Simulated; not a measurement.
Reactions of `[Br][SnH]([Br])[Br]`.

Program: an electronic-structure code. Geometries: PBE0-D4/def2-TZVP. ΔE: electronic, gas phase. CCSD(T)/CBS is the MP2 limit (def2-TZVPP, def2-QZVPP) plus CCSD(T) − MP2 in def2-TZVPP, frozen cores. def2 core potentials past Kr. For Br, In, Sn outer-core shells are correlated without core-valence functions, which leaves a few kJ/mol of doubt a bond. Scalar relativity is left out up to krypton. One conformer a species, not always the lowest.

| reaction | CCSD(T)/def2-SVP (kcal/mol) | CCSD(T)/CBS(def2) (kcal/mol) |
| --- | --- | --- |
| `[Br][SnH]([Br])[Br]` + `[CH3][Sn]([CH3])([CH3])[Br]` → `[Br][Sn]([Br])([Br])[Br]` + `[CH3][SnH]([CH3])[CH3]` | 7.5 | 8.6 |
| `[Br][SnH]([Br])[Br]` + `[OH][Sn]([OH])([OH])[OH]` → `[OH][SnH]([Br])[Br]` + `[OH][Sn]([OH])([OH])[Br]` | -0.6 | 0.0 |
| `[Br][SnH]([Br])[Br]` + `[CH3][In]([OH])[F]` → `[F][SnH]([Br])[Br]` + `[CH3][In]([OH])[Br]` | -8.0 | -7.4 |
| `[Br][SnH]([Br])[Br]` + `CC[SiH3]` → `[Br][SnH2][Br]` + `[SiH3]CCBr` | 36.1 | 36.0 |
| `[Br][SnH]([Br])[Br]` + `Fc1ccc[nH]1` → `[F][SnH]([Br])[Br]` + `Brc1ccc[nH]1` | 8.7 | 3.8 |

Largest T1 diagnostic: 0.016, for `[CH3][In]([OH])[F]`.

Wall times of runs on species here: CCSD(T)/def2-TZVPP single point (15 runs), 4.8 s to 12 min each. They ran on 2 to 4 threads of various AMD EPYC, Arm Neoverse and Intel Xeon processors (where recorded), plus one NVIDIA H100 GPU for 3 of the runs. Some shared hosts and GPUs; development build.
